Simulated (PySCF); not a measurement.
The scaffold allenyl-X carries different groups X. Gas-phase values, no solvent. One relaxed conformer stands for each flexible species; it need not be the lowest. Strings in code marks are SMILES.

The four lowest singlet excitations (Tamm–Dancoff). The numbers are results of PBE-D3(BJ)/def2-TZVP // PBE0-D3(BJ)/def2-TZVP run with PySCF 2.14.0, not measurements. Excitations are Tamm–Dancoff values on a coarser integration grid. The basis has no diffuse functions, so Rydberg states are missing or too high.

```csv
state,energy (eV),wavelength (nm),oscillator strength
S1,4.16,298,0.000
S2,4.94,251,0.000
S3,5.74,216,0.163
S4,6.14,202,0.000
```

Say which member gives these states.
(A) `C=C=CCF`
(B) `C=C=CS`
(C) `C=C=CCl`
(D) `C#CC=C=C`

B, `C=C=CS`
